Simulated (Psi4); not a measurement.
Psi4 was given this input:
```
memory 2 GB

molecule mol {
0 1
  Se    0.001365    0.001249    0.686465
  Cl    1.561318    1.888561   -1.379480
  Cl   -1.044063   -1.261955   -0.682097
}

set basis def2-svp
set reference uhf
set stability_analysis follow
set scf_type pk

energy('scf')
print_variables()
```

What does this run give for the nuclear repulsion energy, number of basis functions, total energy, <S^2>, dipole moment?


```json
{
 "nuclear_repulsion_energy": "275.5577 Eh",
 "number_of_basis_functions": "68",
 "total_energy": "-3318.2046 Eh",
 "<S^2>": "0.934",
 "dipole_moment": "1.12 D"
}
```
